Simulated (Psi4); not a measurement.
H6Al2, singlet, at a GFN2-xTB geometry (such geometries of metal compounds can be far from the true shape); WB97X/def2-SVP (Psi4).

The Psi4 input:
```
memory 2 GB

molecule mol {
0 1
  Al    1.293408    0.006944    0.062866
  Al   -1.291705   -0.007451   -0.091367
  H     0.027965    1.162279   -0.577201
  H     1.134105    0.034148    1.608813
  H     2.682285    0.000540   -0.637186
  H     0.038494   -1.182064   -0.534863
  H    -1.317652    0.020495    1.462536
  H    -2.587338   -0.028805   -0.951583
}

set basis def2-svp
set reference rks
set scf_type pk
set puream true
set d_convergence 1e-8
set dft_radial_points 99
set dft_spherical_points 590

energy('wb97x')
print_variables()
```

Output, abridged:

```
   => Loading Basis Set <=

    Name: DEF2-SVP
    Role: ORBITAL
    Keyword: BASIS

         ---------------------------------------------------------
                                   SCF
               by Justin Turney, Rob Parrish, Andy Simmonett
                          and Daniel G. A. Smith
                              RKS Reference
         ---------------------------------------------------------

  ==> Geometry <==

    Molecular point group: c1
    Full point group: C1

    Geometry (in Angstrom), charge = 0, multiplicity = 1:

       Center              X                  Y                   Z               Mass
    ------------   -----------------  -----------------  -----------------  -----------------
         AL           1.293014144054     0.007061231235     0.069457990507    26.981538530000
         AL          -1.292098855946    -0.007333768765    -0.084775009493    26.981538530000
         H            0.027571144054     1.162396231235    -0.570609009493     1.007825032230
         H            1.133711144054     0.034265231235     1.615404990507     1.007825032230
         H            2.681891144054     0.000657231235    -0.630594009493     1.007825032230
         H            0.038100144054    -1.181946768765    -0.528271009493     1.007825032230
         H           -1.318045855946     0.020612231235     1.469127990507     1.007825032230
         H           -2.587731855946    -0.028687768765    -0.944991009493     1.007825032230

  Running in c1 symmetry.

  Rotational constants: A =      1.78325  B =      0.15279  C =      0.14756 [cm^-1]
  Rotational constants: A =  53460.49003  B =   4580.45972  C =   4423.59825 [MHz]
  Nuclear repulsion =   78.026720255037517

  Charge       = 0
  Multiplicity = 1
  Electrons    = 32
  Nalpha       = 16
  Nbeta        = 16

  ==> Algorithm <==

  SCF Algorithm Type is PK.
  DIIS enabled.
  MOM disabled.
  Fractional occupation disabled.
  Guess Type is SAD.
  Energy threshold   = 1.00e-06
  Density threshold  = 1.00e-08
  Integral threshold = 1.00e-12

  ==> Primary Basis <==

  Basis Set: DEF2-SVP
    Blend: DEF2-SVP
    Number of shells: 34
    Number of basis functions: 66
    Number of Cartesian functions: 68
    Spherical Harmonics?: true
    Max angular momentum: 2

  ==> DFT Potential <==

   => LibXC <=

    Version 7.1.2
    S. Lehtola, C. Steigemann, M. J. T. Oliveira, and M. A. L. Marques,  SoftwareX 7, 1–5 (2018) (10.1016/j.softx.2017.11.002)

   => Composite Functional: WB97X <=

    wB97X Hyb-GGA Exchange-Correlation Functional

    J.-D. Chai and M. Head-Gordon,  J. Chem. Phys. 128, 084106 (2008) (10.1063/1.2834918)

    Deriv               =              1
    GGA                 =           TRUE
    Meta                =          FALSE

    Exchange Hybrid     =           TRUE
    MP2 Hybrid          =          FALSE

   => Exchange-Correlation Functionals <=

    1.0000   wB97X range-separated functional

   => Exact (HF) Exchange <=

    0.8423            HF,LR [omega = 0.3000]
    0.1577               HF

   => LibXC Density Thresholds  <==

    XC_HYB_GGA_XC_WB97X:  1.00E-14

   => Molecular Quadrature <=

    Radial Scheme          =       TREUTLER
    Pruning Scheme         =           NONE
    Nuclear Scheme         =       TREUTLER

    Blocking Scheme        =         OCTREE
    BS radius alpha        =              1
    Pruning alpha          =              1
    Radial Points          =             99
    Spherical Points       =            590
    Total Points           =         443072
    Total Blocks           =           3158
    Max Points             =            256
    Max Functions          =             65
    Weights Tolerance      =       1.00E-15

  ==> Integral Setup <==

  Using in-core PK algorithm.
   Calculation information:
      Number of atoms:                   8
      Number of AO shells:              34
      Number of primitives:             66
      Number of atomic orbitals:        68
      Number of basis functions:        66

      Integral cutoff                 1.00e-12
      Number of threads:                 1

  Performing in-core PK
  Using 7336098 doubles for integral storage.
  We computed 166357 shell quartets total.
  Whereas there are 177310 unique shell quartets.

  Computing range-separated integrals for PK
  We computed 166357 wK shell quartets total.
  Whereas there are 177310 wK unique shell quartets.

  ==> DiskJK: Disk-Based J/K Matrices <==

    J tasked:                  Yes
    K tasked:                  Yes
    wK tasked:                 Yes
    Omega:               3.000E-01
    Schwarz Cutoff:          1E-12

  Minimum eigenvalue in the overlap matrix is 4.8343486651E-03.
  Reciprocal condition number of the overlap matrix is 9.0553347419E-04.
    Using symmetric orthogonalization.

  ==> Pre-Iterations <==

  SCF Guess: Superposition of Atomic Densities via on-the-fly atomic UHF (no occupation information).

   -------------------------
    Irrep   Nso     Nmo
   -------------------------
     A         66      66
   -------------------------
    Total      66      66
   -------------------------

  ==> Iterations <==

                        Total Energy        Delta E     RMS |[F,P]|

   @RKS iter SAD:  -487.57132520800712   -4.87571e+02   0.00000e+00
   @RKS iter   1:  -488.24228495519719   -6.70960e-01   1.68689e-03 ADIIS/DIIS
   @RKS iter   2:  -488.25524569731306   -1.29607e-02   3.39434e-04 ADIIS/DIIS
   @RKS iter   3:  -488.25597769699550   -7.32000e-04   9.39661e-05 DIIS
   @RKS iter   4:  -488.25606543953012   -8.77425e-05   1.41350e-05 DIIS
   @RKS iter   5:  -488.25606756148767   -2.12196e-06   2.45764e-06 DIIS
   @RKS iter   6:  -488.25606762027394   -5.87863e-08   5.21953e-07 DIIS
   @RKS iter   7:  -488.25606762320871   -2.93477e-09   1.07800e-07 DIIS
   @RKS iter   8:  -488.25606762332797   -1.19257e-10   1.67577e-08 DIIS
   @RKS iter   9:  -488.25606762333075   -2.78533e-12   2.90494e-09 DIIS
  Energy and wave function converged.

  ==> Post-Iterations <==

   Electrons on quadrature grid:
      Ntotal   =   31.9999949131 ; deviation = -5.087e-06

    Orbital Energies [Eh]
    ---------------------

    Doubly Occupied:

       1A    -56.055781     2A    -56.055658     3A     -4.254448
       4A     -4.254436     5A     -2.809716     6A     -2.809638
       7A     -2.806982     8A     -2.806428     9A     -2.803249
      10A     -2.803071    11A     -0.630646    12A     -0.500663
      13A     -0.441166    14A     -0.437342    15A     -0.432770
      16A     -0.384894

    Virtual:

      17A      0.033097    18A      0.064733    19A      0.086277
      20A      0.092080    21A      0.095265    22A      0.146255
      23A      0.181840    24A      0.204510    25A      0.224475
      26A      0.291539    27A      0.318417    28A      0.359303
      29A      0.375807    30A      0.395144    31A      0.411054
      32A      0.443277    33A      0.449225    34A      0.516925
      35A      0.528966    36A      0.554394    37A      0.567833
      38A      0.580894    39A      0.600464    40A      0.638328
      41A      0.688758    42A      0.769508    43A      0.787990
      44A      0.833274    45A      0.912181    46A      0.953586
      47A      0.975859    48A      1.048547    49A      1.491474
      50A      1.527722    51A      1.644601    52A      1.652151
      53A      1.683381    54A      1.710224    55A      1.726088
      56A      1.726455    57A      1.773057    58A      1.831795
      59A      1.837319    60A      1.934309    61A      1.957866
      62A      1.970673    63A      2.194401    64A      2.276810
      65A      2.278472    66A      2.317747

    Final Occupation by Irrep:
              A
    DOCC [    16 ]
    NA   [    16 ]
    NB   [    16 ]

  @RKS Final Energy:  -488.25606762333075

   => Energetics <=

    Nuclear Repulsion Energy =             78.0267202550375174
    One-Electron Energy =                -832.2828760006236735
    Two-Electron Energy =                 295.1774365683680230
    DFT Exchange-Correlation Energy =     -29.1773484461125747
    Empirical Dispersion Energy =           0.0000000000000000
    VV10 Nonlocal Energy =                  0.0000000000000000
    Total Energy =                       -488.2560676233307504

Computation Completed

Properties will be evaluated at   0.000000,   0.000000,   0.000000 [a0]

Properties computed using the SCF density matrix

 Multipole Moments:

 ------------------------------------------------------------------------------------
     Multipole            Electronic (a.u.)      Nuclear  (a.u.)        Total (a.u.)
 ------------------------------------------------------------------------------------

 L = 1.  Multiply by 2.5417464519 to convert [e a0] to [Debye]
 Dipole X            :          0.0473653           -0.0238207            0.0235446
 Dipole Y            :         -0.0141034            0.0070929           -0.0070105
 Dipole Z            :         -0.7926500            0.3986315           -0.3940185
 Magnitude           :                                                    0.3947836

 ------------------------------------------------------------------------------------

  Variable Map:
  ----------------------------------------------------------------------------
  "CURRENT ENERGY"              =>    -488.256067623331
  "CURRENT REFERENCE ENERGY"    =>    -488.256067623331
  "DD SOLVATION ENERGY"         =>       0.000000000000
  "DFT FUNCTIONAL TOTAL ENERGY" =>    -488.256067623331
  "DFT TOTAL ENERGY"            =>    -488.256067623331
  "DFT VV10 ENERGY"             =>       0.000000000000
  "DFT XC ENERGY"               =>     -29.177348446113
  "GRID ELECTRONS ALPHA"        =>      15.999997456541
  "GRID ELECTRONS BETA"         =>      15.999997456541
  "GRID ELECTRONS TOTAL"        =>      31.999994913083
  "NUCLEAR REPULSION ENERGY"    =>      78.026720255038
  "ONE-ELECTRON ENERGY"         =>    -832.282876000624
  "PCM POLARIZATION ENERGY"     =>       0.000000000000
  "PE ENERGY"                   =>       0.000000000000
  "SCF ITERATION ENERGY"        =>    -488.256067623331
  "SCF ITERATIONS"              =>       9.000000000000
  "SCF TOTAL ENERGY"            =>    -488.256067623331
  "TWO-ELECTRON ENERGY"         =>     295.177436568368
  "XC GRID RADIAL POINTS"       =>      99.000000000000
  "XC GRID SPHERICAL POINTS"    =>     590.000000000000
  "XC GRID TOTAL POINTS"        =>  443072.000000000000

  Array Variable Map:
  ----------------------------------------------------------------------------
  "CURRENT DIPOLE"              =>       0.023544585208 ... -0.394018516333 1 by 3
  "SCF DIPOLE"                  =>       0.023544585208 ... -0.394018516333 1 by 3
  "SCF TOTAL ENERGIES"          =>    -487.571325208007 ... -488.256067623331 1 by 10
```
